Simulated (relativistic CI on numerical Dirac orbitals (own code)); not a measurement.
Sensitivity of the levels of Rf LXIV to α and to the nuclear radius

These numbers are calculated, not measured: Dirac-Coulomb-Breit CI, KLI orbitals optimised for each configuration, derivatives by finite differences, unscaled Slater integrals, QED left out (own radial code, finite nucleus).

CI space (outside the closed core [Ar] 3d10): 4s2.4p6.4d5, 4s2.4p6.4d4.4f, 4s2.4p4.4d7, 4s.4p6.4d6, 4p6.4d7, 4s2.4p6.4d4.5s, 4s2.4p6.4d3.5s2, 4p6.4d5.5s2. Levels of other configurations are missing.

With x = (α/α₀)² − 1 an excitation energy changes as ω = ω₀ + qx; K = 2q/ω₀ is the relative enhancement. Terms are leading LS components, so labels can repeat. The field-shift factor is F = δν/δ⟨r²⟩ for the transition from the lowest level.

Lowest level 4s2.4p6.4d5 2D_5/2.

| Level | ω₀ (cm⁻¹) | q (cm⁻¹) | K | F (GHz/fm²) |
| --- | --- | --- | --- | --- |
| 4s2.4p6.4d5 6S_5/2 | 797843 | 907400 | 2.27 | 147 |
| 4s2.4p6.4d5 4G_7/2 | 858326 | 902300 | 2.1 | 147 |
| 4s2.4p6.4d5 4D_3/2 | 865472 | 906800 | 2.1 | 144 |
| 4s2.4p6.4d5 2H_11/2 | 871829 | 896100 | 2.06 | 152 |
| 4s2.4p6.4d5 2G_9/2 | 899366 | 902600 | 2.01 | 149 |
| 4s2.4p6.4d5 2D_5/2 | 918396 | 907500 | 1.98 | 148 |
| 4s2.4p6.4d5 2F_7/2 | 939468 | 905200 | 1.93 | 146 |
| 4s2.4p6.4d5 2S_1/2 | 943746 | 919500 | 1.95 | 145 |
| 4s2.4p6.4d5 2D_3/2 | 1036915 | 919600 | 1.77 | 153 |
| 4s2.4p6.4d5 6S_5/2 | 1645326 | 1.812e+06 | 2.2 | 290 |
| 4s2.4p6.4d5 4D_7/2 | 1697155 | 1.811e+06 | 2.13 | 290 |
| 4s2.4p6.4d5 4G_11/2 | 1705428 | 1.805e+06 | 2.12 | 297 |
| 4s2.4p6.4d5 4G_9/2 | 1712570 | 1.808e+06 | 2.11 | 292 |
| 4s2.4p6.4d5 4D_1/2 | 1732893 | 1.816e+06 | 2.1 | 290 |
| 4s2.4p6.4d5 2I_13/2 | 1737619 | 1.8e+06 | 2.07 | 300 |
| 4s2.4p6.4d5 4P_3/2 | 1739680 | 1.816e+06 | 2.09 | 292 |
| 4s2.4p6.4d5 2F_5/2 | 1747164 | 1.812e+06 | 2.07 | 291 |
| 4s2.4p6.4d5 2H_9/2 | 1778477 | 1.81e+06 | 2.04 | 297 |
| 4s2.4p6.4d5 2G_7/2 | 1791446 | 1.809e+06 | 2.02 | 292 |
| 4s2.4p6.4d5 4F_5/2 | 1796452 | 1.814e+06 | 2.02 | 296 |
| 4s2.4p6.4d5 2D_3/2 | 1797690 | 1.811e+06 | 2.02 | 286 |
| 4s2.4p6.4d5 4P_1/2 | 1829794 | 1.816e+06 | 1.98 | 291 |
| 4s2.4p6.4d5 2G_7/2 | 1835487 | 1.812e+06 | 1.97 | 296 |

At this charge energies of transitions that change n are usually good to better than 1 %, and those within a shell (Δn = 0) to a few per cent.
